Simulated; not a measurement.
Candidate structures and what became of them. SnH3. Multiplicity 2 throughout.

Method: frozen-core CCSD(T)/def2-TZVP with def2 ECPs, unrestricted.

```json
[
 {"": "A", "start": "T-shaped", "first stationary point": "first-order saddle (D3h; trigonal planar; against the end: sorted bond angles differing by up to 10°)", "final structure": "same bonds, pyramidal, angles summing to 330°", "point group": "C3v", "ΔE (kcal/mol)": "0.0"},
 {"": "B", "start": "pyramidal, angles summing to 284°", "first stationary point": "minimum", "final structure": "same bonds, pyramidal, angles summing to 330°", "point group": "C3v", "ΔE (kcal/mol)": "0.0"},
 {"": "C", "start": "trigonal planar", "first stationary point": "first-order saddle (D3h; trigonal planar; against the end: sorted bond angles differing by up to 10°)", "final structure": "same bonds, pyramidal, angles summing to 330°", "point group": "C3v", "ΔE (kcal/mol)": "0.0"}
]
```

A symmetric start tends to keep its symmetry and may stop on a saddle point; such points were followed down their imaginary modes. ΔE is the electronic energy of the final structure above the lowest one found. Bonds are judged by distance (1.2 times the sum of covalent radii, 1.32 for bridging hydrogen, 1.5 where pieces are held stiffly; atoms across a flat four-ring of two O, N, S or halogen bridges, and doubly bridged s-block atoms, are not joined). A few starts can't show that the lowest structure is among them.
Frozen orbitals beyond the core potentials: 4. Spin–orbit coupling is left out, which matters for heavy atoms.
